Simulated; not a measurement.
Geometry (Å), basis def2-TZVPD:
```xyz
3

Ge     0.00178    -0.00229     0.34279
F      0.71185     1.29401    -0.60448
F     -0.71818    -1.28585    -0.61432
```

Output of a run of the program:

```
Functional definition: r2SCAN
integrals: 0.05 GiB planned
767 factors; their error is unknown
mean field: 0.50 GiB planned
mean field evaluation 1: about -61952.1944 eV, gradient 2.6e1 eV
mean field evaluation 2: about -61947.9002 eV, gradient 4.8e1 eV
mean field evaluation 4: about -61954.4810 eV, gradient 2.2e0 eV
mean field evaluation 8: about -61954.4926 eV, gradient 5.5e-2 eV
mean field evaluation 16: about -61954.4926 eV, gradient 2.1e-5 eV
mean field -61954.49263457 eV, -2276.7856100570 hartree, gradient 1.7e-5 eV, S^2 0.759915; 0 other end points of the search recorded, 0 dependent functions left out
reference -61954.49265460 eV, -2276.7856107933 hartree; 26, 25 occupied and 108, 109 virtual orbitals, 767 factors
Total energy: -61954.49265460 eV, -2276.7856107933 hartree
```

**Question.** Write an input that produces this run.

**Answer.** Several could match; the one computed here: 
Input:
```yaml
crystal:
  periodic: [false, false, false]
  atoms:
    - {symbol: Ge, position_ang: [0.00178174, -0.00229427, 0.34278814]}
    - {symbol: F, position_ang: [0.71184924, 1.29400621, -0.60448421]}
    - {symbol: F, position_ang: [-0.71818432, -1.28584881, -0.61431806]}
basis:
  gaussian:
    orbitals: def2-TZVPD
hamiltonian:
  xc: {name: r2SCAN}
total_charge: -1
magnetization: {spin_polarized: true, initial_magnetization: 1}
```

This state (charge -1, doublet) is run at the relaxed geometry of the species with charge 0 and multiplicity 3.
